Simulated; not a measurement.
Consider the ligand exchange at a Ge–O bond: `CC(C)(C)[O][Ge][Cl]` + HCl → `[Cl][Ge][Cl]` + `CC(C)(C)O`.

Calculated with an electronic-structure code (gas phase, PBE0-D4/def2-TZVP geometries, no zero-point term in ΔE). CCSD(T)/CBS is the MP2 limit (def2-TZVPP, def2-QZVPP) plus CCSD(T) − MP2 in def2-TZVPP, frozen cores. This one scheme is used for every species. Functionals use def2-TZVPP. For Ge outer-core shells are correlated without core-valence functions, which leaves a few kJ/mol of doubt a bond. Scalar relativity is left out up to krypton. One conformer a species, not always the lowest.

```
      level  ΔE (kcal/mol)
LDA (SPW92)           -6.2
   BHLYP-D4           -6.7
   PBE-QIDH           -7.4
    LC-ωPBE           -7.5
```

Problem. What does CCSD(T)/CBS give? (Best estimate.)

Solution. Computed: -5.7 kcal/mol. The listed levels differ from it by -0.5, -1.0, -1.7, -1.8 kcal/mol.

Largest T1 diagnostic among the species: 0.013.

At CCSD(T), def2-SVP lies +3.1 kcal/mol from the extrapolated value and def2-TZVPP +1.2 kcal/mol. The D4 term adds +3.4 kcal/mol with B3LYP and +2.1 kcal/mol with PBE0; it sums over pairs of atoms, weighted by their polarisabilities, and B3LYP, whose exchange is more repulsive, gets the larger term.

B3LYP here is the variant with VWN-RPA as its local correlation; programs differ in this.

CCSD(T)/CBS has its own doubt, a few kJ/mol and more with outer-core shells, so smaller differences from it don't rank the levels.

Wall times of runs on species here (2 to 16 atoms): BHLYP-D4/def2-TZVPP single point (4 runs), 0.25 to 5.5 s each on 2 to 4 threads, plus one NVIDIA H100 GPU for one of the runs; MP2/def2-QZVPP single point (2 runs), 11 to 50 s each on 4 threads, plus one NVIDIA H100 GPU for one of the runs. They ran on AMD EPYC 7R13 or Arm Neoverse V1 (where recorded). Some hosts and some GPUs were shared with other jobs. The program was a development build.
